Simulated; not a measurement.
The bismuth ion Bi+, configuration [Xe] 4f14 5d10 6p4 (not the ground configuration).

Method: scalar-relativistic Kohn-Sham, revPBE, spin-polarised, spherical densities, point nucleus; open shells are filled with parallel spins first (spin-orbit coupling, left out, can overturn this in heavy ions); computed with a radial shooting solver on a logarithmic mesh with Libxc functionals.

Energy parts (hartree):
part                       energy
total                 -21530.1296
kinetic                24431.7445
electron-nucleus      -53794.9704
Hartree                 8227.7175
exchange-correlation    -394.6212

Orbitals (lengths in bohr, moments of r in powers of bohr; r(max) is where P^2 peaks):
orbital  occ.  eigenvalue (hartree)    r(max)
1s up       1             -3333.259  0.009651
1s down     1             -3333.258  0.009651
2s up       1             -599.2375   0.05617
2s down     1             -599.2372   0.05617
2p up       3             -512.4958   0.04691
2p down     3             -512.4950   0.04691
3s up       1             -144.9743    0.1584
3s down     1             -144.9736    0.1584
3p up       3             -120.2004    0.1588
3p down     3             -120.1996    0.1588
3d up       5             -95.36652    0.1295
3d down     5             -95.36583    0.1295
4s up       1             -33.60791    0.3557
4s down     1             -33.60677    0.3557
4p up       3             -25.49339    0.3759
4p down     3             -25.49215    0.3759
4d up       5             -16.23143    0.3815
4d down     5             -16.23001    0.3815
5s up       1              -6.22468    0.7707
5s down     1              -6.22134    0.7707
4f up       7              -6.03365    0.3421
4f down     7              -6.03200    0.3421
5p up       3              -3.94823    0.8603
5p down     3              -3.94500    0.8605
5d up       5              -1.41324     1.031
5d down     5              -1.40330     1.030
6s up       0              -0.90642     1.845
6s down     0              -0.85744     1.822
6p up       3              -0.49693     2.323
6p down     1              -0.44082     2.308

The highest occupied level is 6p down at -11.995 eV. The configuration is held as typed, so some empty levels lie below it. The density falls to 0.001 e/bohr^3 at r = 4.52 bohr.

The run behind this took 0.34 s of wall time on one thread (processor not recorded).
